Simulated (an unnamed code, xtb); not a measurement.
# C5H5NO2Si: 4 structures ranked

4 gas-phase structures of C5H5NO2Si, from a drawn sample of its isomers (lower ones may exist). Each was relaxed with GFN2-xTB; where two conformers were screened, the lower at r2SCAN-D4/def2-SVP is listed:

A. `N#CC1=COC=C[Si@@H]1O`, a singlet
B. `N#Cc1ccc(O[SiH3])o1`, a singlet
C. `C#C/C=C(\C#N)O[SiH2]O`, a singlet
D. `N#C[Si@H](O)c1ccco1`, a singlet

Q: Make a reasoned guess at their ranking by r2SCAN-D4/def2-SVP single-point energy.

A: Calculated order at r2SCAN-D4/def2-SVP: D (0.0), A (6.6), B (18.7), C (35.1) kcal/mol.

Energies above the lowest of each column, in kcal/mol; the last columns are at PBE0-D3(BJ)/def2-SVP geometries and were run for some of them only (a dash: not run or not comparable):

```tsv
structure	GFN2-xTB	HF/STO-3G	r2SCAN-D4/def2-SVP	PBE0-D3(BJ)/def2-SVP	CCSD(T)/def2-SVP + ΔMP2/def2-TZVPP
D	23.9	0.0	0.0	0.0	0.0
A	29.7	21.3	6.6	7.7	11.0
B	0.0	9.0	18.7	19.3	–
C	28.2	73.5	35.1	–	–
```

CCSD(T)/def2-SVP + ΔMP2/def2-TZVPP puts D lowest of those it was run on; GFN2-xTB picks B. Some further structures that were screened fall inside this span and aren't listed. Flexible structures stand in one conformer each, not always the lowest. Frequencies (GFN2-xTB) were run for A, D alone. ΔMP2 is the change of the MP2 energy from the smaller to the larger basis.

Over these structures GFN2-xTB departs from r2SCAN-D4/def2-SVP by 18.1 kcal/mol on average once a common shift is removed. The r2SCAN-D4/def2-SVP energy: about 2 s on a shared host. (unnamed code, xtb 6.7.1.)

Hardware used for the timed runs behind this: 4 threads of Arm Neoverse V2. The machines were shared with other jobs. The unnamed code was a development build.
